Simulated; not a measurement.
```yaml
crystal:
  periodic: [false, false, false]
  atoms:
    - {symbol: C, position_ang: [0.937296, -2.485772, -0.005370]}
    - {symbol: B, position_ang: [0.878048, -0.941633, -0.273325]}
    - {symbol: C, position_ang: [1.275787, -0.258807, -1.560400]}
    - {symbol: Zn, position_ang: [-0.342627, 0.885547, -1.430253]}
    - {symbol: N, position_ang: [-0.791795, 1.531268, 0.284208]}
    - {symbol: C, position_ang: [-1.677448, 2.470141, 0.833300]}
    - {symbol: As, position_ang: [-0.004736, 0.209576, 1.291188]}
    - {symbol: H, position_ang: [1.980655, -2.804586, 0.011661]}
    - {symbol: H, position_ang: [0.412624, -2.898643, 0.891579]}
    - {symbol: H, position_ang: [0.461147, -3.020350, -0.876734]}
    - {symbol: H, position_ang: [1.634874, -0.825941, -2.368535]}
    - {symbol: H, position_ang: [2.009266, 0.625173, -1.412794]}
    - {symbol: H, position_ang: [-1.869394, 3.302787, 0.187510]}
    - {symbol: H, position_ang: [-1.146341, 2.901758, 1.831465]}
    - {symbol: H, position_ang: [-2.602647, 2.091850, 1.195751]}
    - {symbol: H, position_ang: [-1.160966, -0.826109, 1.473411]}
basis:
  gaussian: {orbitals: def2-TZVPD, final_grid: {core_spheres: 1, valence_spheres: 1, degree: 3}}
hamiltonian: {xc: {name: wB97M-V}}
scf: {lower_state_search: off}
output: {forces: true}
```

```sh
$ dft run in.yaml --threads 2 --pin off --events-out ev --progress --plain --max-ram 32768MiB --backend cuda --devices 0, --max-vram 18GiB
```

Output, abridged:

```
Functional definition: wB97M-V
2265 factors; their error is unknown
712 factors; integrals over basis functions are off by at most 2.8e-5 eV
mean field evaluation 1: about -114664.9146 eV, gradient 7.9e1 eV
mean field evaluation 2: about -114661.3761 eV, gradient 9.8e1 eV
mean field evaluation 4: about -114677.2924 eV, gradient 4.1e0 eV
mean field evaluation 16: about -114877.5309 eV, gradient 3.5e1 eV
a density is far from that of the atoms, so the factors are made again for it
2913 factors; integrals over basis functions are off by at most 4.9e-4 eV
712 factors; integrals over basis functions are off by at most 2.4e-5 eV
mean field evaluation 32: about -114880.6644 eV, gradient 1.8e0 eV
mean field -114880.71321067 eV, -4221.7883415478 hartree, gradient 4.0e-6 eV, S^2 0.000000; 0 other end points of the search recorded, 0 dependent functions left out
reference -114880.71347048 eV, -4221.7883510957 hartree; 51, 51 occupied and 320, 320 virtual orbitals, 2913 factors
Total energy: -114880.71347048 eV, -4221.7883510957 hartree
Atom 0 at     0.937296    -2.485772    -0.005370 Å, force     2.887322     2.527745    -4.470759 eV/Å
Atom 1 at     0.878048    -0.941633    -0.273325 Å, force     9.645604     5.826356    -4.765308 eV/Å
Atom 2 at     1.275787    -0.258807    -1.560400 Å, force    -5.320800    -6.567669     3.427332 eV/Å
Atom 3 at    -0.342627     0.885547    -1.430253 Å, force    -2.666389     2.285743     9.275979 eV/Å
Atom 4 at    -0.791795     1.531268     0.284208 Å, force   -20.846777     4.968131    18.483420 eV/Å
Atom 5 at    -1.677448     2.470141     0.833300 Å, force    22.300090    -0.520457   -14.769802 eV/Å
Atom 6 at    -0.004736     0.209576     1.291188 Å, force    -7.483241    -7.428316    -3.827156 eV/Å
Atom 7 at     1.980655    -2.804586     0.011661 Å, force    -5.120438     0.890066    -0.306552 eV/Å
Atom 8 at     0.412624    -2.898643     0.891579 Å, force     3.474754     2.904066    -3.024408 eV/Å
Atom 9 at     0.461147    -3.020350    -0.876734 Å, force     1.007074     2.354629     3.923192 eV/Å
Atom 10 at     1.634874    -0.825941    -2.368535 Å, force    -0.655424     1.735405     4.474558 eV/Å
Atom 11 at     2.009266     0.625173    -1.412794 Å, force    -2.207537    -4.234679     0.164478 eV/Å
Atom 12 at    -1.869394     3.302787     0.187510 Å, force     1.226539    -6.112764     2.274660 eV/Å
Atom 13 at    -1.146341     2.901758     1.831465 Å, force    -1.896809    -2.956863    -4.137021 eV/Å
Atom 14 at    -2.602647     2.091850     1.195751 Å, force     2.146714    -0.993467    -3.403604 eV/Å
Atom 15 at    -1.160966    -0.826109     1.473411 Å, force     3.509318     5.322073    -3.319011 eV/Å
Dipole moment:     0.092075    -0.201691     0.230198 e Å
Checks for a lower state left out: stability, starts, cluster_reference, orbital_swaps, neighbouring_geometries, increment
```

(1) What is wrong with this run?

Results:

(1) The integration grid is far too coarse. The calculation finished and met its thresholds. The result belongs to that input, not to the molecule as meant.
